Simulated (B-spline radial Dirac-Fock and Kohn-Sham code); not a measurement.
Bk⁶⁸⁺: scattering cross sections and density moments

System: the Bk⁶⁸⁺ ion in the configuration [Ar] 3d10 4s1.

Input file task.json (cfg lists n, l and occupation; rrms is the nuclear radius in fm):

```json
{"items": [{
  "Z": 97,
  "q": 68,
  "cfg": [[1, 0, 2], [2, 0, 2], [2, 1, 6], [3, 0, 2], [3, 1, 6], [3, 2, 10], [4, 0, 1]],
  "A": 247,
  "rrms": 5.8153,
  "do": ["scatter"],
  "s": [0.0, 0.05, 0.1, 0.15, 0.2, 0.25, 0.3, 0.35, 0.4, 0.45, 0.5, 0.6, 0.7, 0.8, 0.9, 1.0, 1.1, 1.2, 1.4, 1.6, 1.8, 2.0, 2.5, 3.0, 3.5, 4.0, 5.0, 6.0],
  "pz": [0, 0.1, 0.14, 0.21, 0.3, 0.43, 0.63, 0.9, 1.3, 1.9, 2.7, 3.9, 5.7, 8.2, 12.0, 17.0, 25.0, 35.0, 51.0, 74.0, 110.0],
  "hv_scatter": [2000, 5000, 8047.8, 30000, 50000, 100000, 200000, 1000000]
}]}
```

Run with: `python xray_run.py task.json out`

Calculated with an atomic code on a B-spline grid, using relativistic Hartree-Fock (Dirac-Fock) wave functions, averaged over the configuration.

- Sum of ⟨r⟩: 3.021 bohr
- Sum of ⟨r²⟩: 0.4557 bohr²
- Sum of ⟨1/r⟩: 698.13 per bohr
- Langevin diamagnetic susceptibility: -0.361 × 10⁻⁶ cm³/mol
- Lamb shielding (α²/3)Σ⟨1/r⟩: 12390 ppm

Coherent scattering is the Thomson cross section weighted by f₀², without anomalous dispersion; incoherent scattering is Klein-Nishina weighted by S. The Lamb formula is the non-relativistic shielding expression. Electron correlation is left out. A dash stands where the photon energy is too low for the impulse approximation behind that column.

```
hν (keV)  coherent (b)  incoherent (b)  incoherent per electron (b)
       2         557.8               –                            –
       5         549.1               –                            –
  8.0478         533.4               –                            –
      30         329.9           3.350                        0.116
      50         191.5           5.598                        0.193
     100         73.14           8.286                        0.286
     200         23.92           9.115                        0.314
    1000         1.292           5.898                        0.203
```

Incoherent scattering overtakes coherent scattering between 200 and 1000 keV.
